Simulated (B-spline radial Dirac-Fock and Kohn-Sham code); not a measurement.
**Photoelectron lines of Th⁴⁺ at 1420 eV**

System: Th⁴⁺, 1s2 2s2 2p6 3s2 3p6 3d10 4s2 4p6 4d10 4f14 5s2 5p6 5d10 6s2 6p6.

Model: a relativistic central-field model (Hartree-Slater potential of the initial state, Latter tail, multipole expansion of the photon field, Dirac-Fock thresholds). Program: an atomic code on a B-spline grid. The asymmetry parameter β is from the dipole term alone. Kinetic energies are from the vacuum level.

The last column is dσ/dΩ = σ/(4π) · [1 + β P₂(cos θ)] at θ = 0° from the polarisation vector of linearly polarised light.

```
  subshell  electrons  binding (eV)  kinetic (eV)  σ (kb)     β  dσ/dΩ (kb/sr)
   N1 (4s)          2        1380.3         39.70    29.2  1.50           5.79
N2 (4p1/2)          2        1221.6         198.4    25.6  0.39           2.83
N3 (4p3/2)          4        1017.8         402.2     112  0.80           16.1
N4 (4d3/2)          4         762.9         657.1     159  0.63           20.7
N5 (4d5/2)          6         725.3         694.7     242  0.92           37.0
N6 (4f5/2)          6         388.8        1031.2     287  0.93           44.1
N7 (4f7/2)          8         379.6        1040.4     367  0.95           56.8
   O1 (5s)          2         342.1        1077.9    10.6  1.69           2.26
O2 (5p1/2)          2         279.4        1140.6    9.60  1.39           1.83
O3 (5p3/2)          4         233.1        1186.9    30.5  1.33           5.66
O4 (5d3/2)          4         137.8        1282.2    31.6  1.08           5.23
O5 (5d5/2)          6         130.9        1289.1    46.4  1.28           8.40
   P1 (6s)          2         87.23        1332.8    2.42  1.71          0.522
P2 (6p1/2)          2         66.48        1353.5    1.99  1.47          0.391
P3 (6p3/2)          4         57.66        1362.3    5.85  1.39           1.11
```

Branching ratios of the spin-orbit partners (statistical value in brackets): 4p 4.39 (2.00), 4d 1.52 (1.50), 4f 1.28 (1.33), 5p 3.18 (2.00), 5d 1.47 (1.50), 6p 2.95 (2.00).

Run: 12 s of CPU time on 1 thread of Neoverse-N1 (shared host), peak memory 0.49 GiB.

Values without a named source are computed, but for edge energies of neutral atoms, which are taken from tables.
